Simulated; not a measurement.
Db11+, 94 electrons, occupied as [Rn] 5f6 6f2 (not the ground configuration).

Calculated with a radial shooting solver on a logarithmic mesh with Libxc functionals: Dirac Kohn-Sham, LDA (Slater exchange, Perdew-Zunger correlation), spin-unpolarised, spherical densities, finite nucleus; open shells fill j = l - 1/2 first; Fermi nuclear charge, rms radius 5.96 fm (estimated from 0.836 A^(1/3) + 0.57 fm).

Energy parts (eV):
part                       energy
total                 -1079092.00
kinetic                1443294.90
electron-nucleus      -2878174.65
Hartree                 371776.25
exchange-correlation    -15988.50

Orbitals (lengths in bohr, moments of r in powers of bohr; r(max) is where P^2 peaks):
| orbital | occ. | eigenvalue (eV) | <r^2> | r(max) |
|---|---|---|---|---|
| 1s1/2 | 2 | -161191.2 | 0.0001761 | 0.006225 |
| 2s1/2 | 2 | -31948.75 | 0.002531 | 0.03913 |
| 2p1/2 | 2 | -31036.55 | 0.001675 | 0.02655 |
| 2p3/2 | 4 | -23474.35 | 0.002826 | 0.03735 |
| 3s1/2 | 2 | -8569.277 | 0.01654 | 0.1116 |
| 3p1/2 | 2 | -8133.335 | 0.01458 | 0.1022 |
| 3p3/2 | 4 | -6332.234 | 0.02057 | 0.1233 |
| 3d3/2 | 4 | -5645.375 | 0.01517 | 0.09370 |
| 3d5/2 | 6 | -5313.680 | 0.01671 | 0.09905 |
| 4s1/2 | 2 | -2517.488 | 0.07479 | 0.2471 |
| 4p1/2 | 2 | -2309.812 | 0.07313 | 0.2416 |
| 4p3/2 | 4 | -1809.041 | 0.09799 | 0.2810 |
| 4d3/2 | 4 | -1482.333 | 0.09417 | 0.2670 |
| 4d5/2 | 6 | -1396.215 | 0.1015 | 0.2776 |
| 4f5/2 | 6 | -966.2060 | 0.08915 | 0.2290 |
| 4f7/2 | 8 | -941.5393 | 0.09242 | 0.2334 |
| 5s1/2 | 2 | -775.4375 | 0.2937 | 0.4960 |
| 5p1/2 | 2 | -685.7584 | 0.3077 | 0.5029 |
| 5p3/2 | 4 | -546.0436 | 0.4060 | 0.5775 |
| 5d3/2 | 4 | -413.1536 | 0.4628 | 0.6015 |
| 5d5/2 | 6 | -391.8591 | 0.4969 | 0.6231 |
| 5f5/2 | 6 | -235.4742 | 0.6705 | 0.6798 |
| 5f7/2 | 0 | -230.9669 | 0.6928 | 0.6911 |
| 6s1/2 | 2 | -276.0981 | 1.123 | 0.9698 |
| 6p1/2 | 2 | -242.3673 | 1.250 | 1.015 |
| 6p3/2 | 4 | -206.2718 | 1.622 | 1.162 |
| 6d3/2 | 0 | -159.8697 | 2.092 | 1.303 |
| 6d5/2 | 0 | -154.8855 | 2.221 | 1.346 |
| 6f5/2 | 2 | -105.9840 | 3.543 | 1.691 |
| 6f7/2 | 0 | -105.0086 | 3.618 | 1.713 |
| 7s1/2 | 0 | -134.1619 | 3.695 | 1.818 |

The highest occupied level is 6f5/2 at -105.98 eV. The configuration is held as typed, so some empty levels lie below it. The electron density at the nucleus is 1.87e+07 e/bohr^3.

Timing: the calculation behind this needed 0.25 s of wall time on one thread (processor not recorded).
